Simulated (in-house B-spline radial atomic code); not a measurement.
Inner levels of plutonium as electrons are removed. A shift is the extra binding of the orbital against the neutral atom ([Rn] 5f6 7s2). Computed with a B-spline radial code for spherical atoms: non-relativistic Hartree-Fock, average of the configuration, point nuclei.

This level leaves out relativity, spin-orbit splitting included, which matters for heavy ions.

| ion | configuration | shift of 5s (eV) | shift of 5f (eV) | shift of 3s (eV) | radius of 5s (bohr) | radius of 5f (bohr) | radius of 3s (bohr) | Σ<r²> (bohr²) |
| --- | --- | --- | --- | --- | --- | --- | --- | --- |
| Pu | [Rn] 5f6 7s2 | 0 | 0 | 0 | 0.73097 | 1.2203 | 0.16697 | 119.97 |
| Pu+ | [Rn] 5f6 7s1 | ? | ? | ? | ? | ? | ? | ? |
| Pu2+ | [Rn] 5f6 | ? | ? | ? | ? | ? | ? | ? |
| Pu3+ | [Rn] 5f5 | 27.953 | 26.783 | 28.464 | 0.72985 | 1.164 | 0.16697 | 53.852 |
| Pu4+ | [Rn] 5f4 | 45.699 | 43.124 | 46.949 | 0.72841 | 1.122 | 0.16697 | 49.741 |
| Pu5+ | [Rn] 5f3 | 64.68 | 60.539 | 66.958 | 0.72672 | 1.0866 | 0.16697 | 46.219 |

Q: Fill in the row of Pu+.

A: shift of 5s (eV): 5.2857; shift of 5f (eV): 5.2916; shift of 3s (eV): 5.298; radius of 5s (bohr): 0.73099; radius of 5f (bohr): 1.2189; radius of 3s (bohr): 0.16697; Σ<r²> (bohr²): 82.931.

Q: Fill in the row of Pu2+.

A: shift of 5s (eV): 11.654; shift of 5f (eV): 11.669; shift of 3s (eV): 11.694; radius of 5s (bohr): 0.73103; radius of 5f (bohr): 1.2162; radius of 3s (bohr): 0.16697; Σ<r²> (bohr²): 58.805.

Time and hardware: 6 timed runs behind this took 0.1 to 0.17 s of wall time each (median 0.13 s), on one thread (processor not recorded).
